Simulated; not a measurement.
Results of a calculation; reference values are marked as such.
Exchange energies: the exact (Fock) value of the Kohn-Sham orbitals and density-functional approximations, in hartree. Species: Og [Rn] 5f14 6d10 7s2 7p6; Eu+ [Xe] 4f7 6s1; Mo [Kr] 4d5 5s1. Level of theory: non-relativistic Kohn-Sham, exchange-only LDA, spin-polarised, spherical densities, point nucleus (a radial shooting solver on a logarithmic mesh with Libxc functionals). Every spin shell is full or empty, so the densities are truly spherical. Functionals are evaluated on that one density, not self-consistently.

functional        Og       Eu+        Mo
exact       -645.552  -230.044  -119.645
LDA          -624.79   -220.40   -113.48
B88          -645.64   -230.50   -119.75
PBE          -643.26   -229.51   -119.19
PBEsol       -635.45   -225.70   -116.83
RPBE         -643.80   -229.86   -119.46
PW86         -642.08   -229.73   -119.60
OPTX         -660.35   -233.93   -120.94
WC           -641.96   -228.70   -118.61
AM05         -625.65   -221.00   -113.94
EV93         -641.46   -229.41   -119.49
TPSS         -642.08   -229.54   -119.46
revTPSS      -639.76   -228.25   -118.65
r2SCAN       -643.62   -229.96   -119.61
MS2          -640.95   -228.90   -119.08
Tao-Mo       -640.11   -228.46   -118.80

Time and hardware: 3 timed runs behind this took 0.3 to 0.52 s of wall time each, on one thread (processor not recorded).
